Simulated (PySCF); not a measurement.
## Identify the compound

The spectra below were simulated for a compound C₆H₁₄OSi.

¹H NMR (300 MHz, computed): δ 6.90 (m, 1H), 5.87 (m, 1H), 4.47 (m, 2H), 3.53 (s, 3H), 3.29 (t, 2H), 2.12 (m, 2H), 1.05 (t, 3H).

¹³C{¹H} NMR (computed): δ 163.3 (CH), 125.3 (CH), 65.8 (CH3), 64.6 (CH2), 34.1 (CH2), 16.5 (CH3).

- coordinates at the GFN2-xTB level
- NMR shieldings at PBE0/pcSseg-1/GIAO
- program: PySCF 2.14
- a single conformation, relativity neglected, one averaged value for each set of equivalent atoms, gas phase

Chemical shifts δ = σref − σ; ¹H (σref 31.72), ¹³C (σref 186.93) against TMS, all at this level.

Q: Choose the structure that fits.
A. CC(=O)[SiH2]C(C)(C)C
B. CC/C=C\[SiH2]COC
C. C=C(C)O[Si](C)(C)C
D. C=CO[SiH2]C(C)(C)C
E. CC(C)OC1C[SiH2]C1

A: B. 

The formula gives 1 degree of unsaturation (no ring in the answer). 6 carbon signals for 6 carbons: no two carbons are equivalent. Carbon types of the structure: 2 × CH, 2 × CH2, 2 × CH3, leaving 2 H on heteroatoms. δC 163.3, 125.3: alkene CH; as expected for a trigonal carbon in a double bond. δC 65.8: methyl carbon bonded to O; the inductive effect lowers its shielding. δC 64.6: sp3 CH2 bonded to O and Si; deshielded by the electronegative neighbour. δH 6.90, 5.87: hydrogen on an alkene CH; attached to an sp2 carbon and in the plane of the double bond. δH 2.12: hydrogen on an allylic sp3 CH2; allylic position.

The others: C=CO[SiH2]C(C)(C)C would give 4 carbon signals, not 6; C=C(C)O[Si](C)(C)C would give 4 carbon signals, not 6; CC(=O)[SiH2]C(C)(C)C would give 4 carbon signals, not 6; CC(C)OC1C[SiH2]C1 would give 4 carbon signals, not 6.

Shifts are as computed. Against solution values, carbons near 30 ppm lie about +3 ppm off and those near 130 ppm about +5 ppm. Of 1309 compounds with measured shifts, 239 miss one by over three times the rms of a fit or turn the order of signals round; such compounds aren't used in these exercises. Multiplicities follow the n + 1 count of equivalent neighbours, as no J values were calculated; m marks all less simple cases, F and P coupling included.

Time and hardware: 5 timed runs behind this (PBE0/pcSseg-1 NMR shielding; inputs of 22 atoms) needed 33 s to 2.7 min of wall time each (median 59 s), on one thread of Arm Neoverse V2 or Intel Xeon at 2.5 GHz (where recorded). Some hosts were shared with other jobs.
